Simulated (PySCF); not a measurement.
HOMO energy and vertical ionisation energy

ωB97X-D3(BJ)/ma-def2-SVP single points (PySCF) on relaxed neutral molecules. The ionisation energy is the difference of two SCF energies at the neutral's structure.

| molecule | −ε(HOMO) / eV | vertical ionisation energy / eV |
| --- | --- | --- |
| 2-fluoronaphthalene, `Fc1ccc2ccccc2c1` (C10H7F) | 8.60 | 8.40 |
| 4-fluoroanisole, `COc1ccc(F)cc1` (C7H7FO) | 8.68 | 8.49 |
| 1,4-diethynylbenzene, `C#Cc1ccc(C#C)cc1` (C10H6) | 8.85 | 8.62 |
| 3-fluoroanisole, `COc1cccc(F)c1` (C7H7FO) | 8.88 | 8.67 |
| `FC(F)(F)Oc1ccccc1` (C7H5F3O) | 9.97 | ? |
| trifluoroacetophenone, `O=C(c1ccccc1)C(F)(F)F` (C8H5F3O) | 10.28 | 10.03 |
| `CP(C(F)(F)F)C(F)(F)F` (C3H3F6P) | 10.91 | 10.85 |
| `O=S(=O)(F)NS(=O)(=O)C(F)F` (CH2F3NO4S2) | 12.58 | 12.54 |

Question: Fit a straight line to the complete rows and predict the ionisation energy of `FC(F)(F)Oc1ccccc1` (C7H5F3O).

Answer: IE = -0.599 + 1.044·(−ε) (7 points, rms 0.05 eV, correlation 0.999). At 9.97 this gives 9.81 eV; the calculation itself gave 9.75 eV, so the fit is off by 0.06.

(`FC(F)(F)Oc1ccccc1` (C7H5F3O)) Run with `OMP_NUM_THREADS=1 python redox_run.py task.json out` on 1 thread of Arm Neoverse V1, a shared host. Structures, frequencies and single points: 68 min of wall time.
